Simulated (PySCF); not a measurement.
C₃H₃BFNO, SMILES FB1N=CC=CO1. Heavy atoms are numbered as in [F:1][B:2]1[N:3]=[CH:4][CH:5]=[CH:6][O:7]1. Hydrogens are named by the atom that carries them.

Geometry optimised at B3LYP-D3(BJ)/def2-SVP. The structure was generated by enumeration, and PubChem lists no compound with its InChIKey, so it may never have been made.

Level of theory: PySCF with r2SCAN/def2-TZVP.

ESP charges are fitted to the potential on shells at 1.4 to 2.0 van der Waals radii. Atomic charges (e), one atom of each kind:

```
atom       IAO  Mulliken  Löwdin  ESP fit  meta-Löwdin
-------  -----  --------  ------  -------  -----------
F1       -0.32     -0.26    0.34    -0.35        -0.30
B2        0.66      0.44   -0.91     1.08         0.56
N3       -0.43     -0.30    0.20    -0.89        -0.36
C4 (CH)   0.08      0.08   -0.15     0.67         0.09
C5 (CH)      …     -0.21   -0.18    -0.78        -0.23
C6 (CH)      …      0.13   -0.17     0.41         0.15
O7           …     -0.28    0.43    -0.51        -0.31
H on C4      …      0.11    0.14     0.02         0.12
H on C5      …      0.13    0.15     0.25         0.14
H on C6   0.17      0.14    0.14     0.10         0.14
```

Fill in the missing entries. (Estimate from the structure and the level; the computed values follow.)


- C5 (CH), IAO: -0.27
- C6 (CH), IAO: 0.12
- O7, IAO: -0.33
- H on C4, IAO: 0.15
- H on C5, IAO: 0.17

Give the Mayer and Wiberg (Löwdin basis) orders of the bonds. (An estimate is asked for; the answer gives what the named calculation found.)


```tsv
bond	Mayer	Wiberg
F1–B2	1.16	2.07
B2–N3	1.29	1.59
N3–C4	1.67	1.98
C4–C5	1.15	1.39
C5–C6	1.64	1.82
B2–O7	1.07	1.59
C6–O7	1.12	1.62
```
